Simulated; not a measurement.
Values are calculated unless marked as measured or tabulated.
Species: Ag4+. Configuration: [Kr] 4d7.

Code: a radial shooting solver on a logarithmic mesh with Libxc functionals. Model: scalar-relativistic Kohn-Sham, PBE, spin-unpolarised, spherical densities, point nucleus.

Energy parts (eV):
| part | energy |
|---|---|
| total | -144538.898 |
| kinetic | 150170.465 |
| electron-nucleus | -346937.038 |
| Hartree | 56232.753 |
| exchange-correlation | -4005.079 |

Orbitals (lengths in bohr, moments of r in powers of bohr; <r^-3> diverges for s and p1/2; r(max) is where P^2 peaks; r(90%) holds 90 % of the orbital's charge):
orbital  occ.  eigenvalue (eV)   r(max)      <r>  <r^-3>  r(90%)
1s          2        -25388.62  0.02016  0.03111       -  0.0558
2s          2        -3788.063   0.1140   0.1349       -   0.208
2p          6        -3403.732  0.09114   0.1177    3778   0.192
3s          2        -741.7773   0.3326   0.3684       -   0.543
3p          6        -615.5535   0.3258   0.3675   675.6   0.553
3d         10        -416.6127   0.2738   0.3456   92.31   0.547
4s          2        -151.2463   0.8193   0.9006       -    1.30
4p          6        -114.0684   0.8704   0.9765   116.5    1.43
4d          7         -59.9066   0.9960    1.199   10.88    1.84

The highest occupied level is 4d at -59.907 eV. The density falls to 0.001 e/bohr^3 at r = 2.90 bohr. Summed over all electrons, <r^2> = 22.95 bohr^2, which gives a Langevin (diamagnetic) susceptibility term of -18.2 x 10^-6 cm^3/mol.

The calculation behind this took 0.07 s on one thread (processor not recorded).
